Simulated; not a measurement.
Reading a saddle point

A first-order saddle point of BSiH7O3, singlet, PBE0-D4/def2-TZVP, with one imaginary mode of 1393i cm⁻¹:

```
12
angstrom
B 1.0315 0.1815 -0.0664
H 1.1581 0.7752 -1.3231
O 1.8594 0.7714 0.8702
O 1.0663 -1.1996 -0.1857
H 0.1368 0.9103 -1.0198
O -0.4864 0.6916 -0.0371
Si -1.7848 -0.3638 0.0903
H 1.7458 1.7185 0.9536
H 1.7823 -1.5758 0.3302
H -1.8354 -1.2721 -1.0787
H -1.6749 -1.1246 1.3540
H -2.9988 0.4876 0.1123
```

Basis: def2-TZVPP and def2-QZVPP; cores frozen in the correlated methods. Extrapolation: Hartree–Fock as exp(−7.88 √X), correlation as X^−2.97.

Which contacts change along the imaginary mode, and what lies on either side? (A judgement: the text doesn't fix the answer.)

By the calculation: The step is BH₃O₂ ([OH][BH][OH]) + SiH₄O ([OH][SiH3]) → BSiH₅O₃ ([OH][B]([OH])[O][SiH3]) + H₂, with the molecules in contact on both sides. Shortening one way: B1–O6, H2–H5; lengthening the same way: B1–H2, H5–O6.
```json
{"pair": "B1–O6", "one side (Å)": "2.89", "saddle (Å)": "1.60", "other side (Å)": "1.36"}
{"pair": "H2–H5", "one side (Å)": "2.97", "saddle (Å)": "1.07", "other side (Å)": "0.75"}
{"pair": "B1–H2", "one side (Å)": "1.20", "saddle (Å)": "1.40", "other side (Å)": "3.10"}
{"pair": "H5–O6", "one side (Å)": "0.96", "saddle (Å)": "1.18", "other side (Å)": "3.29"}
```

Which side is lower, and how far does the saddle lie above each? (Judge from chemistry; the value comes from the calculation.)

Computed: The side with B1–O6, H2–H5 short is lower by 1.031 eV; the saddle lies 2.497 eV above it and 1.466 eV above the other (CCSD(T) at an estimated basis limit (MP2 extrapolated from triple and quadruple zeta, plus CCSD(T) − MP2 in triple zeta); electronic energies).

The T1 diagnostic stays at or below 0.013.

The step is the kind of ligand exchange by which a precursor binds to a hydroxyl group, or is hydrolysed, in atomic layer deposition of oxides.

Labels in which every atom is bracketed show which atoms are joined, not bond orders.

For scale, one of the runs: CCSD(T)/def2-TZVPP, 264 basis functions, launched by `dft run in.yaml --threads 8 --pin off --events-out ev --progress --plain --max-ram 19148MiB`. Time: 29 s of wall clock on 8 CPU threads of an Intel Xeon 6975P-C; the host was shared. Peak host memory: 7.3 GiB.
